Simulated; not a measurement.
Q: Isoelectronic series with 18 electrons, all held in the configuration [Ar], which need not be the ground one along the series. All-electron calculation, scalar-relativistic Kohn-Sham, BLYP, spin-polarised, spherical densities, point nucleus. Program: a radial shooting solver on a logarithmic mesh with Libxc functionals. Total energies (hartree) and mean radii <r> (bohr):

ion,E (hartree),3p,3s
Er50+,-10707.2369,0.2053,0.2095
Ta55+,-12548.2957,0.1881,0.1912
Pt60+,-14568.7201,0.1734,0.1753
Bi65+,-16780.9813,0.1606,0.1612
Ra70+,-19200.3245,0.1494,0.1488
Np75+,-21845.7026,0.1394,0.1375
Cf80+,-24741.1950,0.1305,0.1273
Lr85+,-27918.2654,0.1225,0.1179
Og100+,-39669.6587,0.1027,0.09280

Estimate the row of Hs90+.

A: E (hartree) -31419.5636; 3p 0.1153; 3s 0.1091.

Cost: 10 timed runs behind this took 0.11 to 0.14 s of wall time each (median 0.11 s), on one thread (processor not recorded).
